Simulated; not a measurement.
Results of a calculation; reference values are marked as such.
The hassium ion Hs4+, configuration [Rn] 5f14 6d4.

Code: a radial shooting solver on a logarithmic mesh with Libxc functionals. Model: Dirac Kohn-Sham, SOGGA, spin-unpolarised, spherical densities, finite nucleus; open shells are shared between the two j in proportion to 2j + 1; Fermi nuclear charge, rms radius 5.97 fm (estimated from 0.836 A^(1/3) + 0.57 fm).

Energy parts (hartree):
| part | energy |
|---|---|
| total | -42847.1199 |
| kinetic | 58816.1012 |
| electron-nucleus | -116340.2523 |
| Hartree | 15317.7329 |
| exchange-correlation | -640.7016 |

Orbitals (lengths in bohr, moments of r in powers of bohr):
orbital  occ.  eigenvalue (hartree)      <r^2>
1s1/2       2             -6374.652  0.0001602
2s1/2       2             -1273.547   0.002290
2p1/2       2             -1238.797   0.001498
2p3/2       4             -914.3959   0.002647
3s1/2       2             -338.5780    0.01504
3p1/2       2             -321.7574    0.01320
3p3/2       4             -243.9938    0.01917
3d3/2       4             -217.5531    0.01409
3d5/2       6             -203.6540    0.01562
4s1/2       2             -95.56102    0.06785
4p1/2       2             -87.43975    0.06610
4p3/2       4             -65.61656    0.09058
4d3/2       4             -52.90886    0.08661
4d5/2       6             -49.24895    0.09372
4f5/2       6             -32.52720    0.08151
4f7/2       8             -31.46753    0.08467
5s1/2       2             -24.84691     0.2668
5p1/2       2             -21.30050     0.2789
5p3/2       4             -15.24252     0.3809
5d3/2       4             -10.06542     0.4394
5d5/2       6              -9.19104     0.4776
5f5/2       6              -3.22010     0.7335
5f7/2       8              -3.05432     0.7719
6s1/2       2              -5.38323      1.172
6p1/2       2              -4.18476      1.369
6p3/2       4              -3.03883      1.997
6d3/2     1.6              -1.67977      3.303
6d5/2     2.4              -1.58152      3.643

The highest occupied level is 6d5/2 at -43.035 eV. The electron density at the nucleus is 2.456e+07 e/bohr^3. Summed over all electrons, <r^2> = 47.92 bohr^2, which gives a Langevin (diamagnetic) susceptibility term of -38 x 10^-6 cm^3/mol.

Cost: the calculation behind this needed 0.22 s (wall time) on one thread (processor not recorded).
